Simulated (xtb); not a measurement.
xtb input:

```bash
xtb mol.xyz --gfn 2 --ohess tight --chrg 1 --uhf 1
```
mol.xyz:
```
4

N     -0.64424067     0.28241497     0.06856285
C      0.44078556     0.01302674    -0.18526948
O      1.60076513    -0.08555058    -0.47755384
H     -1.38420447    -0.14164337     0.57722880
```

Question: Which total energy does the run end on?

Answer: -9.01777 Eh (GFN2-xTB).
